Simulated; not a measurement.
Nudged elastic band run: C2H6Cl2Ga

input.yaml

```yaml
crystal:
  periodic: [false, false, false]
  atoms:
    - { symbol: Ga, position_ang: [0.206573, 0.145586, 0.449084] }
    - { symbol: H, position_ang: [0.37382, 1.701499, 0.276595] }
    - { symbol: Cl, position_ang: [1.537469, -1.217518, -0.627317] }
    - { symbol: C, position_ang: [-1.7209, -0.158116, -0.822389] }
    - { symbol: H, position_ang: [-1.8258, -1.23045, -0.578767] }
    - { symbol: H, position_ang: [-2.340721, 0.514804, -0.202001] }
    - { symbol: C, position_ang: [-1.44218, 0.226733, -2.233818] }
    - { symbol: H, position_ang: [-2.372842, 0.077288, -2.836852] }
    - { symbol: H, position_ang: [-1.166621, 1.294862, -2.340947] }
    - { symbol: H, position_ang: [-0.654265, -0.401218, -2.693076] }
    - { symbol: Cl, position_ang: [-0.515033, -0.675067, 2.339787] }
magnetization:
  spin_polarized: true
  initial_magnetization: 1
basis:
  gaussian: { orbitals: def2-SVP }
hamiltonian:
  xc: pbe
neb:
  order_check: false
  images: 7
  f_tol: 0.03
  max_iterations: 60
  initial_path: linear
  final_atoms:
    - { symbol: Ga, position_ang: [0.20553694, 0.62616535, -0.13557056] }
    - { symbol: H, position_ang: [0.31405734, 0.37408789, 2.3504307] }
    - { symbol: Cl, position_ang: [1.88586285, -0.44597656, -1.10118445] }
    - { symbol: C, position_ang: [-1.63222825, 0.28006867, -0.97093104] }
    - { symbol: H, position_ang: [-1.99960816, -0.5763272, -0.36508847] }
    - { symbol: H, position_ang: [-2.26492716, 1.15789339, -0.73043159] }
    - { symbol: C, position_ang: [-1.56263631, -0.02950701, -2.46223717] }
    - { symbol: H, position_ang: [-2.56731805, -0.30314156, -2.85446114] }
    - { symbol: H, position_ang: [-1.21079009, 0.83982978, -3.05413313] }
    - { symbol: H, position_ang: [-0.87874966, -0.87379836, -2.67972755] }
    - { symbol: Cl, position_ang: [-0.20969946, -0.77089141, 2.7336334] }
```

Launched with:

```bash
$ dft run input.yaml --threads 4 --pin off --max-ram 5120MiB --backend cpu --events-out ev --progress --plain --runs-dir out
```

Output, in part (warnings, iteration lines, the closing report on the highest movable image, with atoms numbered from 0):

```
NEB end point (image 0): max|allowed force component| = 2.146e-2 eV/Å (the criterion of neb.relax_end_points is 1.000e-2)
NEB end point (image 8): max|allowed force component| = 1.089e-2 eV/Å (the criterion of neb.relax_end_points is 1.000e-2)
NEB iter   1: max|band force component| = 9.905e0 eV/Å  barrier→ = 2.5335 eV  barrier← = 1.9308 eV  Δτ_max = 0.2000 Å  (727 SCF iters)
NEB iter   2: max|band force component| = 4.274e0 eV/Å  barrier→ = 1.1088 eV  barrier← = 0.5061 eV  Δτ_max = 0.2000 Å  (269 SCF iters)
NEB iter   3: max|band force component| = 1.789e0 eV/Å  barrier→ = 0.8079 eV  barrier← = 0.2052 eV  Δτ_max = 0.2000 Å  (252 SCF iters)
NEB iter   4: max|band force component| = 9.551e-1 eV/Å  barrier→ = 0.7665 eV  barrier← = 0.1638 eV  Δτ_max = 0.1037 Å  (233 SCF iters)
NEB iter   5: max|band force component| = 4.606e-1 eV/Å  barrier→ = 0.7497 eV  barrier← = 0.1470 eV  CI = image 6  Δτ_max = 0.1979 Å  (233 SCF iters)
NEB iter   6: max|band force component| = 4.422e-1 eV/Å  barrier→ = 0.7739 eV  barrier← = 0.1712 eV  CI = image 6  Δτ_max = 0.0912 Å  (239 SCF iters)
NEB iter   7: max|band force component| = 1.514e-1 eV/Å  barrier→ = 0.7738 eV  barrier← = 0.1710 eV  CI = image 6  Δτ_max = 0.0691 Å  (237 SCF iters)
NEB iter   8: max|band force component| = 1.156e-1 eV/Å  barrier→ = 0.7733 eV  barrier← = 0.1705 eV  CI = image 6  Δτ_max = 0.0213 Å  (237 SCF iters)
NEB iter   9: max|band force component| = 6.306e-2 eV/Å  barrier→ = 0.7730 eV  barrier← = 0.1703 eV  CI = image 6  Δτ_max = 0.0256 Å  (225 SCF iters)
NEB iter  10: max|band force component| = 2.862e-2 eV/Å  barrier→ = 0.7729 eV  barrier← = 0.1702 eV  CI = image 6  Δτ_max = 0.0000 Å  (639 SCF iters)
Total energy: -79558.44819331 eV, -2923.7190444512 hartree
Atom 0 at     0.095104     0.341504     0.020563 Å, force     0.001724    -0.003801    -0.005077 eV/Å
Atom 1 at     0.282289     1.051028     1.635722 Å, force     0.002904     0.004118     0.000986 eV/Å
Atom 2 at     1.965799    -0.472835    -0.759353 Å, force    -0.001710     0.000120     0.000529 eV/Å
Atom 3 at    -1.654701     0.033978    -0.888077 Å, force    -0.007621    -0.001120     0.000562 eV/Å
Atom 4 at    -2.027041    -0.902941    -0.419332 Å, force     0.003344    -0.000165    -0.002448 eV/Å
Atom 5 at    -2.335209     0.848094    -0.564927 Å, force     0.002510    -0.001053    -0.000121 eV/Å
Atom 6 at    -1.553220    -0.079570    -2.409275 Å, force     0.002292     0.001993     0.009707 eV/Å
Atom 7 at    -2.544753    -0.313058    -2.853067 Å, force    -0.001266    -0.000394    -0.003609 eV/Å
Atom 8 at    -1.202571     0.863485    -2.875637 Å, force    -0.001098     0.001605    -0.002988 eV/Å
Atom 9 at    -0.853879    -0.880791    -2.721797 Å, force     0.000881    -0.000555    -0.001620 eV/Å
Atom 10 at    -0.092318    -0.210489     2.565478 Å, force    -0.001960    -0.000748     0.004078 eV/Å
Dipole moment:    -0.481787     0.200675    -0.249384 e Å
```

The run converged. Another band between the same ends (7 images) ends at a top of the same energy, where a vibrational analysis finds 1 clearly imaginary mode.

Final band (atoms are numbered from 1 in the order of the input):

| image | path coordinate (Å) | energy (eV) | Ga1–H2 (Å) | Ga1–Cl11 (Å) | H2–Cl11 (Å) |
| --- | --- | --- | --- | --- | --- |
| 0 | 0.00 | 0.00 | 1.57 | 2.18 | 3.27 |
| 1 | 0.51 | 0.01 | 1.57 | 2.18 | 3.27 |
| 2 | 1.03 | 0.02 | 1.57 | 2.19 | 3.26 |
| 3 | 1.54 | 0.12 | 1.58 | 2.19 | 3.05 |
| 4 | 2.06 | 0.44 | 1.65 | 2.24 | 2.60 |
| 5 | 2.57 | 0.59 | 1.73 | 2.34 | 2.07 |
| 6 | 3.09 | 0.77 | 1.77 | 2.61 | 1.61 |
| 7 | 3.85 | 0.61 | 2.28 | 3.16 | 1.33 |
| 8 | 4.62 | 0.60 | 2.50 | 3.22 | 1.32 |

Run time: 2.9 min on 4 threads of Arm Neoverse V2, on a shared host, peak memory 0.26 GiB.
